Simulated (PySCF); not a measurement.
Isomers C5H9ClOSi2:

A. SMILES C#C/C(=C/[SiH2]OC)[SiH2]Cl
B. `O[Si@H]1C=C[Si@@H](CCl)C=C1`
C. `C1=CC(Cl)=C(O[SiH3])C[SiH2]1`

Spectrum 1. 13C{1H} NMR (computed): δ 156.3 (C), 155.5 (CH), 118.1 (C), 114.5 (CH), 17.1 (CH2).

Spectrum 2. 13C{1H} NMR (computed): δ 165.2 (CH), 151.0 (CH), 32.4 (CH2).

Spectrum 3. 13C{1H} NMR (computed): δ 156.6 (CH), 150.4 (C), 99.5 (CH), 89.0 (C), 51.2 (CH3).

PySCF 2.14 calculation with GIAO PBE0/pcSseg-1 shieldings and geometry from GFN2-xTB; no solvent, no relativistic terms, one conformer, one averaged value for each set of equivalent atoms.

Scale: 13C (186.93 ppm) vs TMS (reference shieldings calculated alike). Shifts are as computed. Against solution values, carbons near 30 ppm lie about +3 ppm off and those near 130 ppm about +5 ppm; carbons on Cl a further +6 ppm. Of 1211 compounds with measured shifts, 218 miss one by over three times the rms of a fit or turn the order of signals round; such compounds aren't used in these exercises. Carbons bonded to Cl come out too deshielded.

Which spectrum belongs to which compound?

## Answers

1–C, 2–B, 3–A.

- Spectrum 1 (C): 5 13C signals; δC 156.3 is an alkene carbon bearing oxygen; δC 155.5 is an alkene CH.
- Spectrum 2 (B): 3 13C signals; δC 151.0 is an alkene CH; δC 32.4 is an sp3 CH2 bonded to Cl and Si.
- Spectrum 3 (A): 5 13C signals; δC 156.6 is an alkene CH; δC 150.4 is a fully substituted alkene carbon.

Run times: 3 timed runs behind this (PBE0/pcSseg-1 NMR shielding; inputs of 18 atoms) needed 76 s to 2.2 min of wall time each, on one thread of Arm Neoverse N1 or Intel Xeon at 2.5 GHz. The hosts were shared with other jobs, which can slow a run.
